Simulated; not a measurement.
Reaction 2 R1 → P1, each structure at its B3LYP-D3(BJ)/def2-TZVP stationary point, reached from a drawn start (curvature not checked).
R1: CS2 (SMILES [S+]#C[S-]), charge 0, multiplicity 1.
P1, C2S4 (SMILES [S+]#C[S-].[S+]#C[S-]) (charge 0, multiplicity 1):
```xyz
6

S     -1.746     0.000    -1.552
C     -1.756     0.000     0.000
S     -1.746     0.000     1.552
S      1.746     1.552     0.000
C      1.756     0.000     0.000
S      1.746    -1.552     0.000
```

P less R. No zero-point or thermal terms. One arrangement of each flexible species, with no search for the lowest. No counterpoise correction.

Cores are frozen in the correlated methods.

The values were computed with Gaussian orbitals. Each number belongs to the level named beside it.

Total energies in hartree:

```tsv
structure	PBE/def2-TZVPPD	PBE0/def2-TZVPPD	CCSD(T)/aug-cc-pV(T+d)Z
R1	-834.154970	-834.206584	-833.523150
P1	-1668.309481	-1668.412862	-1667.050593
```

Problem. Work out the reaction energy at each level in kcal/mol (1 hartree = 627.50947 kcal/mol), and say how far PBE/def2-TZVPPD lies from CCSD(T)/aug-cc-pV(T+d)Z.

Solution. 
- PBE/def2-TZVPPD: (-1668.309481) − 2 × (-834.154970) = 0.000459 hartree = 0.29 kcal/mol
- PBE0/def2-TZVPPD: (-1668.412862) − 2 × (-834.206584) = 0.000306 hartree = 0.19 kcal/mol
- CCSD(T)/aug-cc-pV(T+d)Z: (-1667.050593) − 2 × (-833.523150) = -0.004293 hartree = -2.69 kcal/mol
PBE/def2-TZVPPD less CCSD(T)/aug-cc-pV(T+d)Z: 2.98 kcal/mol, and the two differ in sign. CCSD(T)/aug-cc-pV(T+d)Z is the level counted from, the highest shown, and no exact or measured value.
